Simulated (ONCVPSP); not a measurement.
**Debugging a pseudopotential input (thorium, ONCVPSP 4.0.1)**

Command:

```bash
oncvpsp.x < Th.dat > Th.out
```

Input:

```
# ATOM AND REFERENCE CONFIGURATION
# atsym  z   nc   nv     iexc    psfile
  Th 90.00   13    4        4      upf
#
#   n    l    f
    1    0    2.00
    2    0    2.00
    2    1    6.00
    3    0    2.00
    3    1    6.00
    3    2   10.00
    4    0    2.00
    4    1    6.00
    4    2   10.00
    4    3   14.00
    5    0    2.00
    5    1    6.00
    5    2   10.00
    6    0    2.00
    6    1    6.00
    6    2    2.00
    7    0    2.00
#
# PSEUDOPOTENTIAL AND OPTIMIZATION
# lmax
    3
#
#   l,   rc,      ep,       ncon, nbas, qcut
    0    2.75    0.00    3    8    3.30
    1    2.30    0.00    4    8   25.00
    2    3.20    0.00    4    9    3.40
    3    2.85    0.38    4    8    3.90
#
# LOCAL POTENTIAL
# lloc, lpopt,  rc(5),   dvloc0
    4    1    1.60    3.00
#
# VANDERBILT-KLEINMAN-BYLANDER PROJECTORs
# l, nproj, debl
    0    2    1.60
    1    2    3.40
    2    3    1.80
    3    2    1.40
#
# MODEL CORE CHARGE
# icmod, fcfact, rcfact
    2    0.60    0.80
#
# LOG DERIVATIVE ANALYSIS
# epsh1, epsh2, depsh
   -3.00    5.00    0.02
#
# OUTPUT GRID
# rlmax, drl
    6.00    0.01
#
# TEST CONFIGURATIONS
# ncnf
    4
# nvcnf
#   n    l    f
    4
    6    0    2.00
    6    1    6.00
    6    2    2.00
    7    0    1.00
#
    4
    6    0    2.00
    6    1    6.00
    6    2    2.00
    7    0    0.00
#
    4
    6    0    2.00
    6    1    6.00
    6    2    1.00
    7    0    0.00
#
    4
    6    0    2.00
    6    1    6.00
    6    2    2.50
    7    0    1.50
#
```

Output (end):

```

Calculating optimized projector #   1

 for l=   0

    Fraction of norm inside rc  0.982418
    Optimizing pswf for qcut=   3.30 a_B^-1,  ecut=   5.46 Ha
    Residual kinetic energy error=  2.57D-05 Ha

    Energy error per electron        Cutoff
         Ha          eV             Ha
         0.01000     0.27211        2.16
         0.00100     0.02721        2.89
         0.00010     0.00272        3.96
         0.00001     0.00027       20.92

Calculating optimized projector #   2

 for l=   0

    Fraction of norm inside rc  0.141757
    Optimizing pswf for qcut=   3.30 a_B^-1,  ecut=   5.46 Ha
    Residual kinetic energy error=  1.82D-04 Ha

    Energy error per electron        Cutoff
         Ha          eV             Ha
         0.01000     0.27211        1.89
         0.00100     0.02721        2.86
         0.00010     0.00272        8.07
         0.00001     0.00027       32.75

   Wellstate for l =  1  n =  9
     eigenvalue =   2.5427
     asymptotic potential =   3.0427
     half-point radius =  4.6815

Calculating optimized projector #   1

 for l=   1

    Fraction of norm inside rc  0.781529
    Optimizing pswf for qcut=  25.00 a_B^-1,  ecut= 312.50 Ha
    Residual kinetic energy error= -3.46D+01 Ha
 ERROR pspot:  first pseudo wave function has node,          program will stop
 ERROR pspot: try changing psp parameters for this l
```

Q: This input was made by a single change from one that runs to its end. What was changed?

A: The change: qcut of l = 1 set to 25.00. The program stops during the generation: "ERROR pspot: first pseudo wave function has node, program will stop".

Of two timed runs behind this (1 unconverged or failed), the shorter lasted 0.79 s of wall time and the longer 8.2 s, on one thread (processor not recorded).
